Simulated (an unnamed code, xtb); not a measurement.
Stretching the Cd1–H2 bond in CdH3N (SMILES [NH2][CdH]) (multiplicity 1 held, fragments rigid). Energies count from the point at 1.656 Å.
Geometry at that point (charge 0, multiplicity 1):
```json
[
 {"atom": "Cd", "x (Å)": "-0.1932", "y (Å)": "-0.0408", "z (Å)": "-0.2275"},
 {"atom": "H", "x (Å)": "-1.2093", "y (Å)": "-0.2364", "z (Å)": "-1.5204"},
 {"atom": "N", "x (Å)": "1.1617", "y (Å)": "0.2684", "z (Å)": "1.2504"},
 {"atom": "H", "x (Å)": "1.4991", "y (Å)": "-0.5755", "z (Å)": "1.6986"},
 {"atom": "H", "x (Å)": "0.8497", "y (Å)": "0.8903", "z (Å)": "1.9872"}
]
```

R- and RO- levels are restricted; in cc, def2 and unpolarised 6-31G sets they are followed outwards from rest. Unrestricted levels (U-) break spin symmetry where that is lower. Active spaces are followed from a long bond inwards. Curves can end on different states.

Frozen-core correlation.

The values were computed with the unnamed code (Gaussian orbitals); xtb for the GFN methods. Values without a source in brackets are computed. In def2 rows elements past Kr take small-core potentials, without spin–orbit coupling. The GFN methods have no spin term and hold the electronic entropy of 300 K.

| level | energy at R = 5.299 Å (eV) |
|---|---|
| GFN2-xTB | 3.612 |
| R-HF/def2-SVP | 6.015 |
| U-MP2/def2-SVP | 2.998 |
| R-SCS-MP2/def2-SVP | ? |
| U-SCS-MP2/def2-SVP | 3.078 |
| R-CCSD/def2-SVP | 3.563 |
| CASSCF(2,2)/def2-SVP | ? |
| SC-NEVPT2 on CASSCF(2,2)/def2-SVP | 2.989 |
| FIC-MRCISD+Q on CASSCF(2,2)/def2-SVP | 3.137 |

At this distance R-CCSD ends too high: that is a failure of coupled cluster on a closed-shell reference for a broken bond, not the bond's true energy.

Q: What belongs in the gaps?

A: 
- R-SCS-MP2/def2-SVP, energy at R = 5.299 Å (eV): 4.258
- CASSCF(2,2)/def2-SVP, energy at R = 5.299 Å (eV): 2.776

Doubts at one or more of the structures used: a restricted determinant that unrestricted orbitals would lower (R-HF/def2-SVP, R-SCS-MP2/def2-SVP, R-CCSD/def2-SVP); a spin-contaminated determinant (U-MP2/def2-SVP, U-SCS-MP2/def2-SVP); other coupled-cluster roots lie near (R-CCSD/def2-SVP); T1 above 0.05 (R-CCSD/def2-SVP).

The unnamed code is an electronic-structure program.
